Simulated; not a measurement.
Gas-phase electronic energies from the program, PBE0-D4/def2-TZVP geometries. CCSD(T)/CBS adds triple-zeta CCSD(T) − MP2 to the extrapolated MP2 energy (def2 sets, frozen cores). Each species was taken in one conformer, which may not be the lowest.

Consider the cleavage of the Si–Al bond: `C=[CH][AlH][SiH2]Cl` + `NC[SiH3]` → `[SiH3]CN[SiH2]Cl` + `C=[CH][AlH2]`.

`C=[CH][AlH][SiH2]Cl`:

```xyz
11

C     1.050   -1.413   -1.080
C     0.457   -0.367   -1.666
Al   -0.529    0.952   -0.650
Si   -0.753    0.804    1.802
Cl    0.205   -0.848    2.631
H     1.009   -1.573   -0.006
H     1.606   -2.160   -1.644
H     0.554   -0.292   -2.750
H    -1.237    2.187   -1.360
H    -2.177    0.713    2.231
H    -0.184    1.998    2.490
```

`NC[SiH3]`:

```xyz
10

N     0.866    0.907    0.848
C    -0.421    0.339    0.463
Si   -0.221   -0.736   -1.071
H     1.522    0.178    1.098
H     0.774    1.514    1.653
H    -1.101    1.155    0.196
H    -0.929   -0.239    1.251
H     0.821   -1.771   -0.816
H     0.195    0.077   -2.241
H    -1.504   -1.425   -1.381
```

`[SiH3]CN[SiH2]Cl`:

Cartesian coordinates in Å:
```
Si 1.096 1.379 1.308
C 0.602 0.424 -0.244
N -0.715 -0.178 -0.090
Si -1.184 -1.618 -0.865
Cl -1.366 -1.462 -2.923
H 1.257 0.449 2.455
H 2.366 2.120 1.083
H 0.016 2.352 1.630
H 1.339 -0.372 -0.397
H 0.671 1.072 -1.129
H -1.437 0.480 0.162
H -0.133 -2.636 -0.646
H -2.512 -2.009 -0.345
```

`C=[CH][AlH2]`:

Z-matrix (Å, degrees):
```
C
C 1 1.337
H 1 1.089 2 123.0
H 1 1.089 2 121.7 3 180.0
Al 2 1.938 1 119.6 3 -180.0
H 2 1.090 1 116.7 3 -0.0
H 5 1.588 2 122.1 1 179.9
H 5 1.588 2 116.8 1 -0.1
```

```
              species  HF/def2-TZVPP energy (Eh)
`C=[CH][AlH][SiH2]Cl`                -1069.66080
           `NC[SiH3]`                 -385.35952
   `[SiH3]CN[SiH2]Cl`                -1134.48500
       `C=[CH][AlH2]`                 -320.56347
```

Problem. Work out ΔE.

Solution. ΔE = (-1134.48500) + (-320.56347) − (-1069.66080) − (-385.35952) = -0.02815 Eh = -0.77 eV. CCSD(T)/CBS gives -0.65 eV.

Largest T1 diagnostic among the species: 0.011.

From PBE to PBE0 (25 % exact exchange), in def2-TZVPP and without D4, ΔE moves by −0.05 eV.

Wall-clock times of runs on species here (8 to 13 atoms): PBE0-D4/def2-TZVPP single point (4 runs), 1.9 to 5.5 s each on 2 to 4 threads; PBE0-D4/def2-TZVP relaxation (4 runs), 18 s to 1.9 min each on 2 to 4 threads; PBE0-D4/def2-TZVP vibrational analysis (2 runs), 81 s to 1.8 min each on 2 threads; CCSD(T)/def2-TZVPP single point (4 runs), 31 s to 5.9 min each on 2 to 4 threads. They ran on Arm Neoverse V1 or Arm Neoverse V2 (where recorded). Some hosts were shared, so the times are rough. The program was a development build.
